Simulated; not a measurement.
Bh, 107 electrons, occupied as [Rn] 5f14 6d6 7p1 (not the ground configuration).

Method: scalar-relativistic Kohn-Sham, PBE, spin-unpolarised, spherical densities, finite nucleus; Fermi nuclear charge, rms radius 5.97 fm (estimated from 0.836 A^(1/3) + 0.57 fm); computed with a radial shooting solver on a logarithmic mesh with Libxc functionals.

Energy parts (hartree):
| part | energy |
|---|---|
| total | -41479.4722 |
| kinetic | 52901.7958 |
| electron-nucleus | -108756.0990 |
| Hartree | 14999.9849 |
| exchange-correlation | -625.1539 |

Orbitals (lengths in bohr, moments of r in powers of bohr; r(90%) holds 90 % of the orbital's charge):
\begin{tabular}{lrrrrrr}
orbital & occ. & eigenvalue (hartree) & <1/r> & <r^2> & <r^4> & r(90%) \\ \hline
1s & 2 & -6242.420 & 166.8 & 0.0001649 & 8.308e-08 & 0.0202 \\
2s & 2 & -1242.770 & 39.42 & 0.002412 & 0.00001044 & 0.0707 \\
2p & 6 & -963.2544 & 29.47 & 0.002397 & 0.00001160 & 0.0725 \\
3s & 2 & -328.5629 & 14.21 & 0.01559 & 0.0003689 & 0.172 \\
3p & 6 & -253.4213 & 11.50 & 0.01808 & 0.0005119 & 0.187 \\
3d & 10 & -203.1907 & 10.43 & 0.01533 & 0.0004075 & 0.177 \\
4s & 2 & -91.18184 & 6.228 & 0.06995 & 0.006968 & 0.356 \\
4p & 6 & -66.81198 & 5.191 & 0.08629 & 0.01076 & 0.397 \\
4d & 10 & -47.67216 & 4.662 & 0.09306 & 0.01311 & 0.419 \\
4f & 14 & -29.22311 & 4.313 & 0.08546 & 0.01239 & 0.415 \\
5s & 2 & -22.36550 & 2.926 & 0.2757 & 0.1056 & 0.698 \\
5p & 6 & -14.37996 & 2.433 & 0.3640 & 0.1871 & 0.807 \\
5d & 10 & -7.58429 & 2.063 & 0.4774 & 0.3374 & 0.938 \\
5f & 14 & -1.35858 & 1.575 & 0.8156 & 1.214 & 1.28 \\
6s & 2 & -3.60962 & 1.281 & 1.237 & 2.177 & 1.49 \\
6p & 6 & -1.64007 & 0.9768 & 2.000 & 5.963 & 1.92 \\
6d & 6 & -0.20153 & 0.5910 & 5.789 & 66.36 & 3.46 \\
7p & 1 & -0.07204 & 0.2616 & 26.68 & 1261 & 7.35 \\
\end{tabular}

The highest occupied level is 7p at -1.960 eV. Summed over all electrons, <r^2> = 97.92 bohr^2, which gives a Langevin (diamagnetic) susceptibility term of -77.6 x 10^-6 cm^3/mol. The density falls to 0.001 e/bohr^3 at r = 4.98 bohr.

Time and hardware: the calculation behind this took 0.17 s of wall time on one thread (processor not recorded).
